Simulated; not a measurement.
Series AlH2X: PBE0-D4/def2-SVP single points on relaxed structures, gas phase. Core potentials for I, no spin–orbit coupling. Binding counts from free atoms in the multiplicity of their measured ground term, without zero-point energy. The structures are stationary points that may keep the symmetry of their start.

(1) Estimate the order by LUMO (eV), lowest first.
A. AlH2I (singlet)
B. AlH2Cl (singlet)
C. AlH2(NH2) (AlNH4) (singlet)
D. AlH2(CCH) (C2H3Al) (singlet)
E. AlH2(CN) (CH2AlN) (singlet)
F. AlH2F (singlet)
G. AlH2(SiH3) (AlSiH5) (singlet)
H. AlH2(NCO) (CH2AlNO) (singlet)
I. AlH2(OH) (AlOH3) (singlet)
J. AlH2Br (singlet)

(1) E (-2.51), G (-2.12), A (-1.93), D (-1.85), J (-1.73), H (-1.66), B (-1.56), F (-1.24), I (-0.80), C (-0.45).

In full:

| species | atoms | state | geometry | HOMO (eV) | LUMO (eV) | gap (eV) | binding per atom (eV) | point group (within 0.1 Å) |
| --- | --- | --- | --- | --- | --- | --- | --- | --- |
| AlH2Cl | 4 | singlet | r2SCAN-D4/def2-TZVP | -8.49 | -1.56 | 6.92 | 2.62 | C2v |
| AlH2Br | 4 | singlet | B3LYP-D4/def2-TZVP | -8.19 | -1.73 | 6.46 | 2.48 | C2v |
| AlH2I | 4 | singlet | PBE-D4/def2-TZVP | -7.62 | -1.93 | 5.68 | 2.31 | C2v |
| AlH2F | 4 | singlet | PBE0-D4/def2-TZVP | -8.72 | -1.24 | 7.48 | 2.98 | C2v |
| AlH2(CN) (CH2AlN) | 5 | singlet | r2SCAN-D4/def2-TZVP | -9.17 | -2.51 | 6.66 | 3.70 | C2v |
| AlH2(OH) (AlOH3) | 5 | singlet | r2SCAN-D4/def2-TZVP | -8.27 | -0.80 | 7.48 | 3.05 | Cs |
| AlH2(NCO) (CH2AlNO) | 6 | singlet | r2SCAN-D4/def2-TZVP | -8.25 | -1.66 | 6.59 | 4.17 | C2v |
| AlH2(CCH) (C2H3Al) | 6 | singlet | PBE-D4/def2-TZVP | -7.96 | -1.85 | 6.11 | 3.75 | C2v |
| AlH2(NH2) (AlNH4) | 6 | singlet | r2SCAN-D4/def2-TZVP | -7.42 | -0.45 | 6.97 | 2.98 | C2v |
| AlH2(NCS) (CH2AlNS) | 6 | singlet | r2SCAN-D4/def2-TZVP | -7.32 | -1.98 | 5.34 | 3.78 | C2v |
| AlH2(SiH3) (AlSiH5) | 7 | singlet | r2SCAN-D4/def2-TZVP | -7.66 | -2.12 | 5.54 | 2.57 | Cs |
| AlH2Me (CH5Al) | 7 | singlet | PBE-D4/def2-TZVP | -8.07 | -1.28 | 6.79 | 3.19 | – |
| AlH2(CF3) (CH2AlF3) | 7 | singlet | PBE-D4/def2-SVP | -8.68 | -2.17 | 6.52 | 3.46 | – |
| AlH2(OMe) (CH5AlO) | 8 | singlet | r2SCAN-D4/def2-TZVP | -7.53 | -0.69 | 6.84 | 3.47 | – |

The gap (eV) runs from 5.34 (AlH2(NCS)) to 7.48 (AlH2F).

Time and hardware: 42 of the runs behind this (inputs of 4 to 8 atoms) took 0.15 to 13 s of wall time each (median 0.8 s), on 2 to 4 threads of various AMD EPYC, Arm Neoverse and Intel Xeon processors. For example: PBE0-D4/def2-SVP single point (14 runs, 4 to 8 atoms), 0.15 to 0.8 s each on 2 to 4 threads; PBE0-D4/def2-TZVP relaxation (4 atoms), 1.2 s on 4 threads; B3LYP-D4/def2-TZVP relaxation (4 atoms), 3.2 s on 4 threads; PBE-D4/def2-SVP relaxation (7 atoms), 13 s on 4 threads. The times give a sense of scale, and aren't a controlled comparison. The hosts were shared with other jobs. The program was a development build.
